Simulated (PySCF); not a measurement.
A geometry optimisation, step by step.

Compound: C4H7ClSi.
Atom-mapped SMILES: `[SiH3:1][C@@H:2]1[CH:3]=[C:4]([Cl:5])[CH2:6]1` (hydrogens: H7, H8, H9 on Si1; H10 on C2; H11 on C3; H12, H13 on C6)

Computed by this run: PBE0-D3(BJ)/def2-SVP geometry optimisation, gas phase (PySCF); density fitting, grid level 1; the optimiser is geomeTRIC in internal coordinates, started from a GFN2-xTB structure with every atom displaced at random (about 0.01 Å). The frame can shift and turn from step to step; on so coarse a grid that alone can change the energy by a few meV, and forces under 0.02 eV/Å are noise.

Step 0: E = -24639.0199 eV, largest atomic force 1.834 eV/Å
```
atom  x, y, z in Å  |  force x, y, z in eV/Å
Si1    -1.852   -0.029   -0.060    0.203   1.013   0.328
C2     -0.113    0.229    0.602    0.241   0.133   0.081
C3      0.764    1.119   -0.234    1.081  -0.945  -0.093
C4      1.656    0.132   -0.516   -1.704   0.322   0.596
Cl5     3.036   -0.016   -1.476    0.410   0.021  -0.216
C6      0.893   -0.906    0.281    0.562  -0.082  -0.101
H7     -2.510   -1.060    0.719   -0.486  -0.679   0.377
H8     -1.782   -0.380   -1.478   -0.005  -0.204  -0.568
H9     -2.604    1.261    0.107   -0.039  -0.121  -0.080
H10    -0.118    0.501    1.671   -0.154  -0.009   0.038
H11     0.722    2.159   -0.473   -0.096   0.901  -0.285
H12     1.446   -1.296    1.149   -0.114  -0.105   0.009
H13     0.468   -1.732   -0.303    0.101  -0.246  -0.086
```

Step 1: E = -24639.0703 eV, largest atomic force 1.056 eV/Å
```
atom  x, y, z in Å  |  force x, y, z in eV/Å
Si1    -1.800    0.124    0.259   -0.023  -0.128  -0.097
C2      0.041    0.220    0.680   -0.027   0.089   0.142
C3      0.846    1.095   -0.263   -0.707   0.414  -0.092
C4      1.427    0.038   -0.829    1.048  -0.108  -0.074
Cl5     2.609   -0.114   -2.071   -0.237  -0.068   0.058
C6      0.862   -0.983    0.105   -0.223  -0.274  -0.174
H7     -2.497   -0.936    1.056    0.040   0.048   0.024
H8     -1.879   -0.242   -1.191   -0.065   0.032   0.026
H9     -2.495    1.428    0.483    0.019   0.028   0.017
H10     0.201    0.407    1.755    0.047  -0.013   0.030
H11     0.834    2.170   -0.474    0.102  -0.124   0.087
H12     1.586   -1.406    0.817    0.012   0.018  -0.011
H13     0.294   -1.810   -0.361    0.015   0.085   0.065
```

Step 2: E = -24639.1028 eV, largest atomic force 0.248 eV/Å
```
atom  x, y, z in Å  |  force x, y, z in eV/Å
Si1    -1.812    0.119    0.265   -0.006  -0.037  -0.001
C2      0.035    0.220    0.667   -0.064  -0.063  -0.231
C3      0.825    1.098   -0.285   -0.042   0.088  -0.115
C4      1.484    0.054   -0.813    0.072  -0.125   0.143
Cl5     2.680   -0.141   -2.026   -0.178   0.088   0.061
C6      0.863   -0.978    0.083    0.125  -0.003   0.118
H7     -2.487   -0.933    1.088    0.008   0.010   0.019
H8     -1.940   -0.243   -1.181   -0.026   0.014   0.009
H9     -2.492    1.427    0.509    0.009   0.010   0.005
H10     0.202    0.405    1.743    0.055   0.012  -0.032
H11     0.806    2.169   -0.491    0.063   0.019   0.035
H12     1.569   -1.414    0.806   -0.025  -0.069   0.035
H13     0.297   -1.792   -0.400    0.011   0.057  -0.047
```

Step 3: E = -24639.1119 eV, largest atomic force 0.269 eV/Å
```
atom  x, y, z in Å  |  force x, y, z in eV/Å
Si1    -1.817    0.114    0.262    0.004   0.008   0.063
C2      0.033    0.216    0.650   -0.155  -0.035  -0.103
C3      0.823    1.100   -0.296    0.076  -0.255   0.034
C4      1.501    0.052   -0.794   -0.075   0.138  -0.025
Cl5     2.686   -0.111   -2.014    0.032  -0.025  -0.050
C6      0.868   -0.987    0.084    0.146   0.159   0.137
H7     -2.482   -0.925    1.108   -0.005  -0.006   0.008
H8     -1.981   -0.250   -1.179   -0.001  -0.001  -0.004
H9     -2.483    1.430    0.513    0.004  -0.001  -0.002
H10     0.202    0.404    1.725    0.009   0.018   0.003
H11     0.815    2.172   -0.498    0.017   0.013   0.001
H12     1.558   -1.432    0.818   -0.047  -0.035   0.013
H13     0.307   -1.793   -0.415   -0.006   0.023  -0.075
```

Step 4: E = -24639.1158 eV, largest atomic force 0.083 eV/Å
```
atom  x, y, z in Å  |  force x, y, z in eV/Å
Si1    -1.825    0.111    0.263    0.011   0.015   0.050
C2      0.028    0.213    0.642   -0.025  -0.030  -0.065
C3      0.826    1.097   -0.297    0.030  -0.021   0.033
C4      1.512    0.056   -0.792   -0.066   0.015   0.009
Cl5     2.692   -0.109   -2.016    0.050  -0.008  -0.025
C6      0.875   -0.982    0.084    0.055   0.027   0.057
H7     -2.484   -0.923    1.121    0.002  -0.003  -0.001
H8     -2.004   -0.256   -1.175    0.002  -0.006  -0.005
H9     -2.483    1.430    0.517    0.003  -0.004  -0.001
H10     0.195    0.404    1.717   -0.004   0.016   0.013
H11     0.824    2.169   -0.493   -0.015   0.019  -0.018
H12     1.553   -1.435    0.825   -0.032  -0.011  -0.005
H13     0.321   -1.783   -0.432   -0.011  -0.011  -0.042
```

Step 5: E = -24639.1169 eV, largest atomic force 0.054 eV/Å
```
atom  x, y, z in Å  |  force x, y, z in eV/Å
Si1    -1.828    0.109    0.268   -0.003   0.006   0.022
C2      0.025    0.212    0.635   -0.007  -0.012  -0.039
C3      0.826    1.097   -0.300    0.026   0.038   0.029
C4      1.519    0.058   -0.790   -0.037  -0.011  -0.001
Cl5     2.709   -0.105   -2.006    0.028  -0.001  -0.003
C6      0.877   -0.982    0.079    0.018  -0.011   0.020
H7     -2.480   -0.923    1.134    0.003  -0.001  -0.003
H8     -2.019   -0.261   -1.168   -0.002  -0.004  -0.001
H9     -2.483    1.429    0.524   -0.001  -0.001   0.000
H10     0.192    0.405    1.710    0.006   0.003   0.002
H11     0.823    2.170   -0.497   -0.019  -0.004  -0.014
H12     1.543   -1.441    0.825   -0.005  -0.013  -0.006
H13     0.326   -1.777   -0.450   -0.006   0.010  -0.006
```

Step 6: E = -24639.1176 eV, largest atomic force 0.039 eV/Å
```
atom  x, y, z in Å  |  force x, y, z in eV/Å
Si1    -1.832    0.107    0.274   -0.007   0.000  -0.003
C2      0.023    0.211    0.627   -0.010   0.009  -0.009
C3      0.826    1.098   -0.304    0.021   0.030   0.015
C4      1.527    0.062   -0.787   -0.005  -0.013  -0.011
Cl5     2.733   -0.098   -1.990    0.001   0.006   0.015
C6      0.877   -0.981    0.072    0.000  -0.016   0.002
H7     -2.474   -0.924    1.148    0.002  -0.001  -0.001
H8     -2.037   -0.267   -1.159   -0.003   0.000   0.002
H9     -2.486    1.427    0.534   -0.002   0.000   0.001
H10     0.191    0.405    1.701    0.011  -0.007  -0.004
H11     0.819    2.171   -0.503   -0.014  -0.011  -0.008
H12     1.534   -1.450    0.821    0.009  -0.008  -0.006
H13     0.328   -1.770   -0.469   -0.005   0.013   0.009
```

Step 7: E = -24639.1179 eV, largest atomic force under 0.02 eV/Å
```
atom  x, y, z in Å  |  force x, y, z in eV/Å
Si1    -1.834    0.106    0.278   -0.002  -0.003  -0.007
C2      0.023    0.211    0.623   -0.012   0.011   0.003
C3      0.826    1.099   -0.306    0.009   0.011   0.007
C4      1.531    0.064   -0.786    0.008  -0.008  -0.014
Cl5     2.746   -0.092   -1.980   -0.008   0.005   0.013
C6      0.878   -0.981    0.068   -0.001  -0.009   0.000
H7     -2.470   -0.926    1.154    0.001  -0.001   0.000
H8     -2.047   -0.269   -1.154   -0.001   0.001   0.002
H9     -2.488    1.425    0.540   -0.001   0.000   0.001
H10     0.192    0.404    1.697    0.009  -0.006  -0.003
H11     0.815    2.172   -0.508   -0.006  -0.005  -0.004
H12     1.531   -1.456    0.817    0.007  -0.003  -0.003
H13     0.327   -1.765   -0.478   -0.002   0.006   0.006
```

Problem. Summarise the path.

Solution. The energy falls by 9.45 kJ/mol from step 0 to step 7; nine tenths of that is first reached at step 3. It falls at every step. The largest force goes from 1.834 to under 0.02 eV/Å. Among the bonds Si1–H7 changes most, from 1.450 to 1.496 Å; the atoms move by 0.047 Å rms after alignment.

The cost below is that of the whole optimisation. Time: 78 s wall; peak memory 0.50 GiB. Hardware: one thread, Arm Neoverse N1 (aarch64), shared host with 64 logical CPUs at a one-minute load of 28.
